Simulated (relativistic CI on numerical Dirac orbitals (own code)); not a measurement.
**Energy levels of Lr15+**

These numbers are calculated, not measured: Dirac-Coulomb-Breit CI, separate exchange-only KLI orbitals for each configuration, QED by a radiative potential, unscaled Slater integrals (own radial code, finite nucleus).

CI space (outside the closed core [Kr] 4d10 4f14 5p6 5d10): 5s2.5f8.6s2, 5s2.5f10, 5s2.5f9.6s, 5s2.5f7.6s2.7s, 5s2.5f9.7s, 5s2.5f6.6s2.7s2, 5s2.5f8.7s2, 5s.5f10.6s. The list is cut by size and lacks configurations that can hold low levels.

The lowest level is 5s2.5f8.6s2 7F_6, with 62 % of that term; Hund's rules for 5s2.5f8.6s2 give 7F with J = 6, in agreement.

| No. | Configuration | Term | J | E (cm⁻¹) | % | Landé g | Lifetime (s) | jj configuration (%) |
| --- | --- | --- | --- | --- | --- | --- | --- | --- |
| 1 | 5s2.5f8.6s2 | 7F | 6 | 0.0 | 62 | 1.416 |  | 5f7/2^2 (42) |
| 2 | 5s2.5f8.6s2 | 7F | 4 | 7916.3 | 34 | 1.399 | 1.44e+04 | 5f7/2^2 (54) |
| 3 | 5s2.5f8.6s2 | 7F | 5 | 12468.1 | 75 | 1.441 | 1.24e-02 | 5f5/2^5 5f7/2^3 (56) |
| 4 | 5s2.5f8.6s2 | 7F | 2 | 17074.6 | 45 | 1.422 |  | 5f7/2^2 (39) |
| 5 | 5s2.5f8.6s2 | 7F | 3 | 17727.2 | 61 | 1.435 | 1.56e-02 | 5f5/2^5 5f7/2^3 (60) |
| 6 | 5s2.5f8.6s2 | 7F | 1 | 22539.4 | 63 | 1.441 | 4.95e-02 | 5f5/2^5 5f7/2^3 (52) |
| 7 | 5s2.5f8.6s2 | 7F | 0 | 22544.6 | 58 |  |  | 5f5/2^4 5f7/2^4 (42) |
| 8 | 5s2.5f8.6s2 | 3H | 6 | 27948.2 | 18 | 1.101 | 2.94e-03 | 5f7/2^2 (50) |
| 9 | 5s2.5f8.6s2 | 7F | 4 | 33116.0 | 49 | 1.287 | 2.41e-03 | 5f5/2^4 5f7/2^4 (37) |
| 10 | 5s2.5f8.6s2 | 5L | 10 | 37821.3 | 58 | 1.143 |  | 5f5/2^5 5f7/2^3 (79) |
| 11 | 5s2.5f8.6s2 | 5D | 4 | 38283.7 | 40 | 1.201 | 2.21e-03 | 5f5/2^5 5f7/2^3 (50) |
| 12 | 5s2.5f8.6s2 | 5H | 7 | 39314.0 | 24 | 1.105 | 1.19e-02 | 5f5/2^5 5f7/2^3 (91) |
| 13 | 5s2.5f8.6s2 | 5H | 5 | 41612.4 | 30 | 1.118 | 3.03e-03 | 5f5/2^5 5f7/2^3 (71) |
| 14 | 5s2.5f8.6s2 | 7F | 2 | 43067.0 | 39 | 1.373 | 1.51e-03 | 5f5/2^4 5f7/2^4 (40) |
| 15 | 5s2.5f8.6s2 | 5L | 8 | 43538.8 | 31 | 1.103 | 6.09e-01 | 5f5/2^5 5f7/2^3 (77) |
| 16 | 5s2.5f8.6s2 | 5G | 3 | 44258.8 | 36 | 0.892 | 3.95e-03 | 5f5/2^5 5f7/2^3 (69) |
| 17 | 5s2.5f8.6s2 | 5L | 9 | 44816.2 | 52 | 1.126 | 1.21e-01 | 5f5/2^5 5f7/2^3 (60) |
| 18 | 5s2.5f8.6s2 | 5L | 6 | 46522.6 | 27 | 1.011 | 3.53e-03 | 5f5/2^5 5f7/2^3 (50) |
| 19 | 5s2.5f8.6s2 | 5G | 2 | 48271.4 | 60 | 0.558 | 5.84e-03 | 5f5/2^5 5f7/2^3 (58) |
| 20 | 5s2.5f8.6s2 | 5G | 5 | 49411.6 | 26 | 1.206 | 2.22e-03 | 5f5/2^5 5f7/2^3 (85) |
| 21 | 5s2.5f8.6s2 | 3H | 6 | 51349.3 | 27 | 1.113 | 2.89e-03 | 5f5/2^5 5f7/2^3 (53) |
| 22 | 5s2.5f8.6s2 | 5I | 7 | 52704.2 | 25 | 1.087 | 1.76e-02 | 5f5/2^5 5f7/2^3 (53) |
| 23 | 5s2.5f8.6s2 | 3P | 0 | 52997.9 | 36 |  | 1.28e-03 | 5f5/2^4 5f7/2^4 (32) |
| 24 | 5s2.5f8.6s2 | 5F | 4 | 54431.6 | 33 | 1.220 | 9.77e-03 | 5f5/2^4 5f7/2^4 (47) |
| 25 | 5s2.5f8.6s2 | 3H | 5 | 54673.3 | 24 | 1.161 | 2.31e-03 | 5f5/2^5 5f7/2^3 (59) |
| 26 | 5s2.5f8.6s2 | 5D | 3 | 54906.5 | 33 | 1.329 | 3.50e-03 | 5f5/2^5 5f7/2^3 (53) |
| 27 | 5s2.5f8.6s2 | 5H | 7 | 56468.0 | 33 | 1.121 | 6.89e-03 | 5f5/2^4 5f7/2^4 (71) |
| 28 | 5s2.5f8.6s2 | 5P | 2 | 58219.3 | 29 | 1.520 | 8.68e-03 | 5f5/2^5 5f7/2^3 (65) |
| 29 | 5s2.5f8.6s2 | 5L | 8 | 59151.0 | 42 | 1.130 | 9.75e-03 | 5f5/2^4 5f7/2^4 (74) |
| 30 | 5s2.5f8.6s2 | 3H | 4 | 59472.3 | 31 | 0.850 | 6.03e-03 | 5f5/2^5 5f7/2^3 (50) |
| 31 | 5s2.5f8.6s2 | 5G | 6 | 60627.9 | 43 | 1.228 | 1.34e-02 | 5f5/2^5 5f7/2^3 (49) |
| 32 | 5s2.5f8.6s2 | 5F | 1 | 60993.7 | 46 | 0.546 | 1.54e-03 | 5f5/2^5 5f7/2^3 (49) |
| 33 | 5s2.5f8.6s2 | 5F | 2 | 62071.6 | 31 | 1.141 | 3.77e-03 | 5f5/2^4 5f7/2^4 (49) |
| 34 | 5s2.5f8.6s2 | 5G | 4 | 62298.3 | 29 | 1.000 | 2.54e-03 | 5f5/2^4 5f7/2^4 (64) |
| 35 | 5s2.5f8.6s2 | 3O | 10 | 62309.8 | 31 | 1.030 | 4.01e-03 | 5f5/2^4 5f7/2^4 (78) |
| 36 | 5s2.5f8.6s2 | 5K | 9 | 62471.1 | 33 | 1.137 | 5.30e-03 | 5f5/2^4 5f7/2^4 (61) |
| 37 | 5s2.5f8.6s2 | 5K | 8 | 62472.1 | 44 | 1.114 | 1.52e-02 | 5f5/2^5 5f7/2^3 (57) |
| 38 | 5s2.5f8.6s2 | 5D | 3 | 64186.5 | 40 | 1.438 | 9.98e-04 | 5f5/2^5 5f7/2^3 (42) |
| 39 | 5s2.5f8.6s2 | 5K | 5 | 64295.3 | 26 | 0.951 | 3.67e-03 | 5f5/2^4 5f7/2^4 (49) |
| 40 | 5s2.5f8.6s2 | 5H | 6 | 64565.3 | 43 | 1.099 | 3.82e-03 | 5f5/2^4 5f7/2^4 (66) |
| 41 | 5s2.5f8.6s2 | 5G | 5 | 65031.7 | 28 | 1.132 | 2.69e-03 | 5f5/2^4 5f7/2^4 (71) |
| 42 | 5s2.5f8.6s2 | 5D | 3 | 65834.8 | 35 | 1.240 | 1.80e-03 | 5f5/2^4 5f7/2^4 (50) |
| 43 | 5s2.5f8.6s2 | 5H | 3 | 66235.2 | 46 | 0.763 | 2.83e-03 | 5f5/2^4 5f7/2^4 (65) |
| 44 | 5s2.5f8.6s2 | 5D | 4 | 68468.3 | 24 | 1.147 | 1.65e-03 | 5f5/2^4 5f7/2^4 (61) |
| 45 | 5s2.5f8.6s2 | 5K | 6 | 69545.4 | 27 | 0.984 | 2.46e-03 | 5f5/2^4 5f7/2^4 (55) |
| 46 | 5s2.5f8.6s2 | 5D | 1 | 70151.4 | 30 | 1.325 | 8.77e-04 | 5f5/2^3 5f7/2^5 (44) |
| 47 | 5s2.5f8.6s2 | 3O | 11 | 70599.5 | 54 | 1.044 | 1.78e-02 | 5f5/2^4 5f7/2^4 (98) |
| 48 | 5s2.5f8.6s2 | 3O | 12 | 70743.0 | 74 | 1.060 | 9.29e+02 | 5f5/2^4 5f7/2^4 (97) |
| 49 | 5s2.5f8.6s2 | 5I | 7 | 70788.9 | 35 | 1.153 | 7.97e-03 | 5f5/2^4 5f7/2^4 (58) |
| 50 | 5s2.5f8.6s2 | 3M | 8 | 71963.3 | 33 | 1.025 | 3.32e-03 | 5f5/2^4 5f7/2^4 (82) |
| 51 | 5s2.5f8.6s2 | 5I | 5 | 72287.0 | 32 | 0.989 | 4.09e-03 | 5f5/2^4 5f7/2^4 (74) |
| 52 | 5s2.5f8.6s2 | 3N | 9 | 72484.8 | 32 | 1.028 | 3.17e-03 | 5f5/2^4 5f7/2^4 (86) |
| 53 | 5s2.5f8.6s2 | 5I | 6 | 72497.1 | 29 | 1.092 | 3.34e-03 | 5f5/2^4 5f7/2^4 (65) |
| 54 | 5s2.5f8.6s2 | 5G | 3 | 73368.0 | 24 | 1.164 | 3.23e-03 | 5f5/2^4 5f7/2^4 (58) |
| 55 | 5s2.5f8.6s2 | 5D | 1 | 73883.4 | 54 | 1.614 | 3.56e-03 | 5f5/2^4 5f7/2^4 (55) |
| 56 | 5s2.5f8.6s2 | 5P | 2 | 74142.5 | 19 | 1.165 | 1.59e-03 | 5f5/2^4 5f7/2^4 (66) |
| 57 | 5s2.5f8.6s2 | 5D | 0 | 74347.8 | 56 |  | 1.61e-02 | 5f5/2^4 5f7/2^4 (44) |
| 58 | 5s2.5f8.6s2 | 5H | 7 | 75461.3 | 32 | 1.124 | 6.75e-03 | 5f5/2^4 5f7/2^4 (67) |
| 59 | 5s2.5f8.6s2 | 5G | 4 | 75944.4 | 38 | 1.151 | 2.02e-03 | 5f5/2^4 5f7/2^4 (83) |
| 60 | 5s2.5f8.6s2 | 3F | 3 | 77136.9 | 37 | 1.040 | 4.60e-03 | 5f5/2^5 5f7/2^3 (62) |
| 61 | 5s2.5f8.6s2 | 5K | 6 | 77301.8 | 23 | 1.026 | 1.35e-03 | 5f5/2^3 5f7/2^5 (45) |
| 62 | 5s2.5f8.6s2 | 3M | 10 | 77815.5 | 67 | 1.069 | 1.84e-02 | 5f5/2^4 5f7/2^4 (95) |
| 63 | 5s2.5f8.6s2 | 3P | 2 | 78108.8 | 24 | 1.165 | 2.80e-03 | 5f5/2^4 5f7/2^4 (49) |
| 64 | 5s2.5f8.6s2 | 3H | 4 | 78335.8 | 21 | 1.035 | 2.40e-03 | 5f5/2^4 5f7/2^4 (62) |
| 65 | 5s2.5f8.6s2 | 5K | 7 | 79474.5 | 22 | 1.061 | 3.67e-03 | 5f5/2^4 5f7/2^4 (56) |
| 66 | 5s2.5f8.6s2 | 3D | 1 | 79772.0 | 31 | 1.304 | 3.39e-03 | 5f5/2^4 5f7/2^4 (47) |
| 67 | 5s2.5f8.6s2 | 5H | 5 | 81018.3 | 34 | 1.106 | 2.10e-03 | 5f5/2^4 5f7/2^4 (56) |
| 68 | 5s2.5f8.6s2 | 5H | 7 | 81907.8 | 22 | 1.085 | 1.63e-03 | 5f5/2^3 5f7/2^5 (70) |
| 69 | 5s2.5f8.6s2 | 3K | 8 | 81991.5 | 50 | 1.053 | 7.28e-03 | 5f5/2^4 5f7/2^4 (93) |
| 70 | 5s2.5f8.6s2 | 3M | 9 | 82147.1 | 47 | 1.043 | 7.72e-03 | 5f5/2^4 5f7/2^4 (73) |

Energies count from the lowest computed level; lifetimes are radiative, by E1, M1, E2, M2 decay to levels of this space only; some are left blank where a channel outside the calculation adds to the decay or the decay crosses a small, uncertain gap. Filled j subshells are mostly left out of the jj labels.

The mean weight of the leading LS term, summed over parents, in these 70 levels is 38 %, and that of the leading jj configuration (from the same eigenvectors) 61 %, so jj coupling describes them better and the LS labels are nominal.

At this charge energies of transitions that change n are usually good to better than 1 %, and those within a shell (Δn = 0) to a few per cent. Terms inside the open d or f shell come out 10 to 20 % too wide with unscaled integrals. Levels and lines within the n = 5 or 6 shells can be off by up to 10 % or somewhat more, and those that change n by about 2 %, since core polarisation is missing.

LS names give the leading component of a level, which can be under half, so a name can repeat, a term be missing and a line seem to break the LS rules.

Time and hardware: the run behind this took 2 s of wall time on one thread (processor not recorded).
